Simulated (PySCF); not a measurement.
Here is a job for PySCF.
```python
from pyscf import gto, scf, dft

mol = gto.Mole()
mol.atom = '''
    C     0.047659    0.082433   -0.051182
    O     0.272140    1.158506   -0.578460
    O    -1.156745   -0.201742    0.493676
    H    -1.749413    0.557359    0.387736
    C     0.980188   -0.988971    0.064329
    H     0.690192   -1.902860    0.547326
    H     1.968976   -0.869389   -0.335668
'''
mol.basis = '3-21g'
mol.charge = 0
mol.spin = 1
mol.verbose = 3
mol.build()

mf = dft.UKS(mol)
mf.xc = 'wb97m_v'
mf.kernel()
```

Question: What is the computed nuclear repulsion energy (WB97M-V/3-21G in PySCF)?

Answer: 113.9632 Eh

Question: Give the HOMO energy at the level WB97M-V/3-21G.

Answer: -9.43 eV

Question: Estimate the number of basis functions that WB97M-V/3-21G returns for this input.

Answer: 42

The HOMO is the highest occupied alpha orbital. Its energy belongs to the state on which the SCF converged, which isn't shown to be the lowest.
